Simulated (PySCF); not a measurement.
This PySCF input asks for the NMR shieldings of 3-bromobenzoyl chloride, C7H4BrClO; the geometry comes from GFN2-xTB.

```python
import basis_set_exchange as bse
import numpy as np
from pyscf import gto, dft
from pyscf.prop import nmr

atoms = """
O     3.054061    0.959101   -0.218420
C     2.349158    0.045763    0.070243
Cl    3.085287   -1.465536    0.620477
C     0.880632    0.027605    0.021357
C     0.248029    1.199256   -0.404781
C    -1.130595    1.258306   -0.475890
C    -1.895709    0.157747   -0.126241
C    -1.260470   -1.000931    0.295061
Br   -2.308453   -2.513419    0.775290
C     0.117318   -1.082825    0.374189
H     0.856161    2.048701   -0.674300
H    -1.617981    2.162967   -0.804538
H    -2.972968    0.194621   -0.178638
H     0.594853   -1.991828    0.704025
"""
names = dict.fromkeys(["O", "C", "Cl", "Br", "H"], "pcSseg-1")
basis = {el: gto.basis.parse(bse.get_basis(n, elements=[el], fmt="nwchem")) for el, n in names.items()}
mol = gto.M(atom=atoms, basis=basis, charge=0, verbose=0)
mf = dft.RKS(mol, xc="PBE0")
mf.grids.level = 2
mf.grids.alignment = dft.numint.BLKSIZE   # the property module wants whole blocks of grid points
mf.conv_tol = 1e-9
mf.kernel()

calc = nmr.RKS(mf)   # GIAO
C = mf.mo_coeff
Co = C[:, mf.mo_occ > 0]
resp = mf.gen_response(singlet=True, hermi=2)
def vind(x):   # induced exchange potential for any number of trial vectors
    d = np.einsum("pi,xij,qj->xpq", C, 2 * x.reshape(-1, C.shape[1], Co.shape[1]), Co, optimize=True)
    return np.einsum("xpq,pi,qj->xij", resp(d - d.transpose(0, 2, 1)), C, Co, optimize=True).ravel()
mo1, _ = nmr.rhf.solve_mo1(calc, with_cphf=vind)
sigma = calc.kernel(mo1)
for i, s in enumerate(sigma):   # ppm
    w = np.linalg.eigvalsh((s + s.T) / 2)
    print("%2d %-2s iso %8.1f  s11 %8.1f  s22 %8.1f  s33 %8.1f" % (i, mol.atom_pure_symbol(i), w.mean(), *w))
```

Question: Give the expected output.

Answer: 
```
 0 O  iso   -234.1  s11   -628.0  s22   -342.5  s33    268.1
 1 C  iso     10.7  s11    -88.0  s22     43.0  s33     77.2
 2 Cl iso    541.2  s11    135.2  s22    540.9  s33    947.6
 3 C  iso     49.1  s11    -38.7  s22     37.8  s33    148.1
 4 C  iso     50.7  s11    -54.0  s22     23.8  s33    182.4
 5 C  iso     51.9  s11    -54.9  s22     36.5  s33    174.0
 6 C  iso     41.4  s11    -62.9  s22     32.7  s33    154.5
 7 C  iso     41.1  s11    -51.7  s22     51.3  s33    123.8
 8 Br iso   1967.1  s11   1474.7  s22   1518.4  s33   2908.1
 9 C  iso     42.7  s11    -47.6  s22     24.8  s33    150.8
10 H  iso     23.4  s11     19.1  s22     23.7  s33     27.4
11 H  iso     24.0  s11     20.2  s22     24.9  s33     26.8
12 H  iso     23.7  s11     18.9  s22     22.3  s33     29.8
13 H  iso     22.9  s11     16.4  s22     19.9  s33     32.4
```

These numbers come from an equivalent density-fitted implementation of the same equations, which agrees with the script to about 0.01 ppm for H and up to a few tenths of a ppm for heavy atoms, so last digits may differ.

Relativistic effects, spin–orbit coupling among them, are left out; they matter for Br and for the light atoms bonded to it.

Size and cost of the density-fitted run: 221 basis functions, 94 s wall time on 1 thread of an Arm Neoverse N1, shared host; peak memory 1.1 GiB.
